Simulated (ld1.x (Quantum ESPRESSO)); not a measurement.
Building the TM potential for At (PBE, scalar-relativistic).

astatine, norm-conserving Troullier–Martins (Kleinman–Bylander form), made with ld1.x (Quantum ESPRESSO) 7.5 (PBE, scalar-relativistic). Core [Xe] 4f14, reference 5d10 6s2 6p5. Waves: 6s (bound): rc 1.30 bohr; 5d (bound): rc 1.90 bohr; 6p (bound): rc 1.65 bohr. Local part: the p channel. Core correction: none.

- Cutoffs needed: 140 Ry and 230 Ry (the cutoffs (Ry, on a coarse ladder) from which the occupation-weighted sum of valence levels, in a spherical-Bessel basis at the reference potential, stays within 10 and 1 mRy of its value at 400 Ry)
- Ghost test: ghost state, extra bound levels that the all-electron valence spectrum of the same l lacks: s at -287.3 eV; a true bound ghost makes a file unfit for plane-wave use (spherical-Bessel basis up to 400 Ry, 20 bohr box)
- Largest excitation error: +69 meV (all-electron minus pseudo) for 5d10 6s1 6p5, out of 7 test configurations

Time and hardware: the calculation behind this took 1.6 s of wall time on one thread (processor not recorded).
